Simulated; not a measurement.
Reactions of `C[SiH2]C(F)(F)Cl`.

Program: an electronic-structure code. Geometries: PBE0-D4/def2-TZVP. ΔE: electronic, gas phase. CCSD(T)/CBS adds triple-zeta CCSD(T) − MP2 to the extrapolated MP2 energy (def2 sets, frozen cores). This one scheme is used for every species. DFT in def2-TZVPP. Triplets are unrestricted, without spin–orbit coupling. For Br, Ga outer-core shells are correlated without core-valence functions, which leaves a few kJ/mol of doubt a bond. Scalar relativity is left out up to krypton. Each species was taken in one conformer, which may not be the lowest.

| reaction | CCSD(T)/CBS(def2) (kcal/mol) |
| --- | --- |
| `C[SiH2]C(F)(F)Cl` + `BCN[SiH3]` → `BCN[SiH2]C` + `FC(F)([SiH3])Cl` | ? |
| `C[SiH2]C(F)(F)Cl` + `NBBr` → `C[SiH2]BN` + `FC(F)(Cl)Br` | 40.0 |
| `C[SiH2]C(F)(F)Cl` + `C[O][GaH2]` → `C[SiH2][GaH2]` + `COC(F)(F)Cl` | 14.6 |
| `C[SiH2]C(F)(F)Cl` + H₂O → `OC(F)(F)Cl` + `C[SiH3]` | ? |
| `C[SiH2]C(F)(F)Cl` + `N=C(O)F` → `C[SiH2]OC(=N)F` + `FC(F)Cl` | -22.5 |
| `C[SiH2]C(F)(F)Cl` + HBr → `FC(F)(Cl)Br` + `C[SiH3]` | 15.1 |
| `C[SiH2]C(F)(F)Cl` + `PS` → `C[SiH2]SP` + `FC(F)Cl` | -19.6 |
| `C[SiH2]C(F)(F)Cl` → `FC(F)(Cl)C[SiH3]` | 1.3 |
| `C[SiH2]C(F)(F)Cl` → `[CH2]` (triplet) + `FC(F)([SiH3])Cl` | 115.9 |
| `C[SiH2]C(F)(F)Cl` → `C[C@H](F)[Si@H](F)Cl` | ? |

(1) Fill in the missing values. (An estimate is asked.)

Largest T1 diagnostic: 0.015, for `C[O][GaH2]`.

## Answers

(1) Computed: `C[SiH2]C(F)(F)Cl` + `BCN[SiH3]` → `BCN[SiH2]C` + `FC(F)([SiH3])Cl`: +0.8 kcal/mol; `C[SiH2]C(F)(F)Cl` + H₂O → `OC(F)(F)Cl` + `C[SiH3]`: +5.3 kcal/mol; `C[SiH2]C(F)(F)Cl` → `C[C@H](F)[Si@H](F)Cl`: -75.5 kcal/mol.

Wall times of runs on species here (2 to 15 atoms): PBE0-D4/def2-TZVPP single point (22 runs), 0.2 to 4.9 s each; PBE0-D4/def2-TZVP relaxation (22 runs), 0.8 s to 2.6 min each; PBE0-D4/def2-TZVP vibrational analysis (18 runs), 0.8 s to 3.5 min each; CCSD(T)/def2-TZVPP single point (22 runs), 0.3 s to 18 min each. They ran on 2 to 4 threads of various AMD EPYC, Arm Neoverse and Intel Xeon processors (where recorded). Some hosts were shared, and the program was a development build.
